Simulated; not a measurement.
`CO[SiH](F)Cl` → Cl• + `CO[SiH]F`• at 400 K and 1 bar (homolysis of the Cl–Si bond).

Program: an electronic-structure code. Geometries: PBE0-D4/def2-TZVP. ΔE: electronic, gas phase. CCSD(T)/CBS is the MP2 limit (def2-TZVPP, def2-QZVPP) plus CCSD(T) − MP2 in def2-TZVPP, frozen cores. This one scheme is used for every species, atoms too. Open shells (•) are unrestricted, without spin–orbit coupling. Spin–orbit coupling would lower the free atoms: a little for Cl. One conformer a species, not always the lowest.

```
       species  CCSD(T)/CBS energy (Eh)  H − E (kJ/mol)  S (J/(mol·K))
`CO[SiH](F)Cl`               -964.44325           179.7          381.2
           Cl•               -459.70966             8.3          174.4
   `CO[SiH]F`•               -504.54020           165.7          351.4
```

H − E and S are ideal-gas, rigid-rotor, harmonic terms from PBE0-D4/def2-TZVP, for one conformer and one mirror image of each species, with the whole ground term of open shells counted as degenerate. 1 Eh = 2625.50 kJ/mol, R = 8.31446 J/(mol·K).

**Question.** By hand: ΔE, ΔH, ΔS and ΔG.

**Answer.** ΔE = (-459.70966) + (-504.54020) − (-964.44325) = 0.19339 Eh = 507.7 kJ/mol. Δ(H − E) = 8.3 + 165.7 − 179.7 = -5.7, so ΔH = 502.0 kJ/mol. ΔS = 174.4 + 351.4 − 381.2 = 144.6 J/(mol·K). ΔG = 502.0 − 400 × (144.6)/1000 = 444.2 kJ/mol.

**Question.** By hand: the equilibrium constant, and the temperature at which ΔG would vanish if ΔH and ΔS stayed fixed.

**Answer.** log₁₀ K = −ΔG/(RT ln 10) = -58.0. ΔG = 0 at ΔH/ΔS = 3472 K, far beyond where these terms or the molecules hold.

The number of gas molecules changes by +1, which sets the sign of ΔS. A doubt of 5 kJ/mol in ΔE shifts log₁₀ K by 0.7 here. Other conformers and mirror images would add mixing entropy, several J/(mol·K) or more a flexible species. These are equilibria of isolated gas molecules and say nothing of rates. Largest T1 diagnostic: 0.014 (customary marks: 0.02 for closed shells, 0.045 for open ones).

Wall times of runs on species here (8 to 9 atoms): PBE0-D4/def2-TZVPP single point (2 runs), 1.3 to 1.9 s each; MP2/def2-QZVPP single point (2 runs), 8.5 to 10 s each; PBE0-D4/def2-TZVP relaxation (2 runs), 12 to 27 s each; PBE0-D4/def2-TZVP vibrational analysis (2 runs), 54 to 58 s each; CCSD(T)/def2-TZVPP single point (2 runs), 27 s to 1.8 min each. They ran on 4 threads of Arm Neoverse V2 or Intel Xeon 6975P-C. The hosts were shared, so the times are rough. The program was a development build.
